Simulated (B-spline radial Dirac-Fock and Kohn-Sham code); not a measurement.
**Core and valence levels of Fm⁶⁹⁺**

System: the Fm⁶⁹⁺ ion, configuration [Ar] 3d10 4s2 4p1; nuclear rms radius 5.8852 fm (A = 257).

Input file task.json (cfg lists n, l and occupation; rrms is the nuclear radius in fm):

```json
{"items": [{
  "Z": 100,
  "q": 69,
  "cfg": [[1, 0, 2], [2, 0, 2], [2, 1, 6], [3, 0, 2], [3, 1, 6], [3, 2, 10], [4, 0, 2], [4, 1, 1]],
  "A": 257,
  "rrms": 5.8852,
  "do": ["binding"]
}]}
```

Run with: `python xray_run.py task.json out`

The computed values come from a radial finite-basis atomic code: ΔSCF Dirac-Fock with Breit, self-energy and vacuum polarisation, finite nucleus, configuration average. No correlation. Energies are counted from the vacuum level.

All terms are in eV, carry their sign (relaxation lowers the binding energy) and add up to the binding energy; ⟨r⟩ is the mean radius of the orbital in the initial state.

| subshell | −ε (Koopmans) | relaxation | Breit | QED | binding energy | ⟨r⟩ (bohr) |
| --- | --- | --- | --- | --- | --- | --- |
| K | 147681.1 | -65.01 | -643.68 | -346.49 | 146625.9 | 0.012 |
| L1 | 32362.5 | -23.40 | -85.24 | -61.06 | 32192.9 | 0.049 |
| L2 | 31446.9 | -29.10 | -140.23 | -7.70 | 31269.8 | 0.039 |
| L3 | 25567.3 | -22.21 | -70.02 | -8.75 | 25466.4 | 0.051 |
| M1 | 11606.7 | -4.28 | -19.74 | -14.90 | 11567.8 | 0.127 |
| M2 | 11199.0 | -5.34 | -31.85 | -2.43 | 11159.3 | 0.119 |
| M3 | 9742.0 | -3.74 | -15.54 | -2.68 | 9720.1 | 0.137 |
| M4 | 9145.2 | -5.43 | -14.39 | 0.79 | 9126.2 | 0.118 |
| M5 | 8862.6 | -4.76 | -9.97 | 0.13 | 8848.0 | 0.123 |
| N1 | 5692.5 | -0.45 | -6.93 | -5.13 | 5680.0 | 0.252 |
| N2,3 | 5189.6 | -0.40 | -7.07 | -0.92 | 5181.3 | 0.273 |

For the deepest level, K (1s), the Breit terms make up -0.439 % of the binding energy, QED -0.236 % and orbital relaxation -0.044 %.

Going to the tabulated ground configuration of the next ion removes an electron from N2,3 (4p), computed at 5181.3 eV. NIST lists 5510 ± 50 eV as the ionisation energy of this species (theoretical), +328.75 eV from the computed value. Where a p, d or f shell is open in either ion the computed value averages over both j values and all terms, while the table refers to the lowest levels; that difference holds spin-orbit splitting (largest in heavy or highly charged ions), term energies where several electrons share open shells, and correlation, and it can reach 10 % or more.
